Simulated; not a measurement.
Calculated with an electronic-structure code (gas phase, PBE0-D4/def2-TZVP geometries, no zero-point term in ΔE). CCSD(T)/CBS adds triple-zeta CCSD(T) − MP2 to the extrapolated MP2 energy (def2 sets, frozen cores). This one scheme is used for every species. DFT in def2-TZVPP. B3LYP here is the variant with VWN-RPA as its local correlation; programs differ in this. Each species was taken in one conformer, which may not be the lowest.

Consider the formal exchange of groups at the Si–C bond: `C=CC[SiH2]F` + `FC1C=NC1` → `F[SiH2]C1C=NC1` + `C=CCF`.

| level | ΔE (kcal/mol) | difference from CCSD(T)/CBS |
| --- | --- | --- |
| PBE-D4 | 0.8 | 0.1 |
| r2SCAN-D4 | 0.6 | -0.1 |
| PBE0-D4 | 0.7 | 0.0 |
| B3LYP-D4 | 0.7 | 0.0 |
| ωB97X-V | 0.8 | 0.1 |
| ωB97M-V | 0.9 | 0.2 |
| B2PLYP | 0.7 | 0.0 |
| PBE | 1.0 | 0.3 |
| r2SCAN | 0.7 | 0.0 |
| PBE0 | 0.9 | 0.2 |
| B3LYP | 1.0 | 0.3 |
| HF/def2-TZVPP | 1.1 | 0.4 |
| MP2/def2-TZVPP | 0.3 | -0.4 |
| SCS-MP2/def2-TZVPP | 0.5 | -0.2 |
| CCSD/def2-TZVPP | 0.8 | 0.1 |
| CCSD(T)/def2-TZVPP | 0.8 | 0.1 |
| HF/def2-QZVPP | 1.0 | 0.3 |
| MP2/def2-QZVPP | 0.2 | -0.5 |
| SCS-MP2/def2-QZVPP | 0.4 | -0.3 |
| HF/CBS(def2) | 1.0 | 0.3 |
| MP2/CBS(def2) | 0.2 | -0.5 |
| CCSD/CBS(def2) | 0.7 | 0.0 |
| CCSD(T)/CBS | 0.7 | 0 |

Largest T1 diagnostic among the species: 0.012.

CCSD(T)/CBS has its own doubt, a few kJ/mol and more with outer-core shells, so smaller differences from it don't rank the levels.

Wall times of runs on species here (9 to 12 atoms): PBE-D4/def2-TZVPP single point (4 runs), 2.3 to 3.6 s each on 2 to 4 threads; PBE0-D4/def2-TZVP vibrational analysis (3 runs), 81 s to 1.9 min each on 2 threads, plus one NVIDIA H100 GPU for one of the runs. They ran on various AMD EPYC and Arm Neoverse processors. The hosts and some GPUs were shared with other jobs. The program was a development build.
